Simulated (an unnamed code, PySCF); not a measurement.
Species: PNH, charge 1, multiplicity 1. SMILES: P#[NH+]
Geometry: optimised at B3LYP-D3(BJ)/def2-TZVP (unnamed code).

Quantity: vertical triplet-singlet gap (E(triplet) - E(singlet); each state is the SCF solution reached for its spin; for the singlet the Hartree-Fock reference is unstable and T1 is 0.019), in kcal/mol. Cores are frozen in MP2, double hybrids, RPA and coupled cluster. Open shells: UHF or UKS. Spin-orbit coupling is left out. No relativistic terms. CBS(X,Y): correlation extrapolated as X^-3; Hartree-Fock from the larger set.

CCSD(T)/CBS(aug-cc-pV(T+d)Z,aug-cc-pV(Q+d)Z) (unnamed code) gives 112.7 kcal/mol.

**Question.** Another calculation gave 111.3 kcal/mol. Which level was it?
(A) M06-2X/def2-TZVPD (PySCF)
(B) PBE0/def2-TZVPD (unnamed code)
(C) wB97X-V/def2-TZVPD (unnamed code)
(D) wB97M-V/def2-TZVPD (unnamed code)

**Answer.** D, wB97M-V/def2-TZVPD (unnamed code). The others give 103.4 (PBE0), 121.4 (M06-2X), 107.6 (wB97X-V) kcal/mol.
